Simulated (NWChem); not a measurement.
```json
[
 {"": "A", "SMILES": "CC(C)(C)[AsH2]", "formula": "C4H11As", "geometry optimised at": "PBE0/def2-SVP"},
 {"": "B", "SMILES": "[NH2][Ta](=[O])([Cl])[Cl]", "formula": "TaNH2OCl2", "geometry optimised at": "PBE0/def2-SVP"},
 {"": "C", "SMILES": "Cl[SiH]1N=CC=N1", "formula": "C2H3ClN2Si", "geometry optimised at": "PBE0/def2-SVP"},
 {"": "D", "SMILES": "[SiH]I", "formula": "SiHI, singlet", "geometry optimised at": "PBE0-D3(BJ)/def2-TZVP"}
]
```

Problem. Rank by dipole moment, lowest first, as NWChem gives it at LDA (Slater exchange, PW92)/def2-SVP; def2 core potentials past Kr. Flexible species stand in one conformer each, which need not be the lowest.

Solution. D (0.69 D), A (1.15 D), C (1.82 D), B (3.76 D)
